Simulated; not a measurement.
`C[SiH]([SiH3])[SbH2]` + BH₃ → `B[SiH](C)[SiH3]` + `[SbH3]` at 700 K and 1 bar (formal exchange of groups at the Si–Sb bond).

Calculated with an electronic-structure code (gas phase, PBE0-D4/def2-TZVP geometries, no zero-point term in ΔE). CCSD(T)/CBS adds triple-zeta CCSD(T) − MP2 to the extrapolated MP2 energy (def2 sets, frozen cores). This one scheme is used for every species. Elements past krypton have def2 core potentials. For Sb outer-core shells are correlated without core-valence functions, which leaves a few kJ/mol of doubt a bond.

| species | CCSD(T)/CBS energy (Eh) | H − E (kJ/mol) | S (J/(mol·K)) |
| --- | --- | --- | --- |
| `C[SiH]([SiH3])[SbH2]` | -861.64112 | 322.3 | 560.1 |
| BH₃ | -26.55200 | 96.5 | 225.0 |
| `B[SiH](C)[SiH3]` | -646.38404 | 332.9 | 517.8 |
| `[SbH3]` | -241.78682 | 81.5 | 275.4 |

H − E and S are ideal-gas, rigid-rotor, harmonic terms from PBE0-D4/def2-TZVP, for one conformer and one mirror image of each species. 1 Eh = 2625.50 kJ/mol, R = 8.31446 J/(mol·K).

By hand: ΔE, ΔH, ΔS and ΔG.

ΔE = (-646.38404) + (-241.78682) − (-861.64112) − (-26.55200) = 0.02226 Eh = 58.4 kJ/mol. Δ(H − E) = 332.9 + 81.5 − 322.3 − 96.5 = -4.4, so ΔH = 54.0 kJ/mol. ΔS = 517.8 + 275.4 − 560.1 − 225.0 = 8.1 J/(mol·K). ΔG = 54.0 − 700 × (8.1)/1000 = 48.3 kJ/mol.

By hand: the equilibrium constant, and the temperature at which ΔG would vanish if ΔH and ΔS stayed fixed.

log₁₀ K = −ΔG/(RT ln 10) = -3.6. ΔG = 0 at ΔH/ΔS = 6667 K, far beyond where these terms or the molecules hold.

The number of gas molecules stays the same, so ΔS is small and ΔH decides. A doubt of 5 kJ/mol in ΔE shifts log₁₀ K by 0.4 here. Other conformers and mirror images would add mixing entropy, several J/(mol·K) or more a flexible species. These are equilibria of isolated gas molecules and say nothing of rates. Largest T1 diagnostic: 0.014 (customary marks: 0.02 for closed shells, 0.045 for open ones).

Wall-clock times of runs on species here (4 to 13 atoms): PBE0-D4/def2-TZVP relaxation (4 runs), 1.9 to 65 s each; PBE0-D4/def2-TZVP vibrational analysis (4 runs), 3.5 s to 5.2 min each. They ran on 2 to 4 threads of Arm Neoverse N1 or Arm Neoverse V1 (where recorded). Some hosts were shared, and the program was a development build.
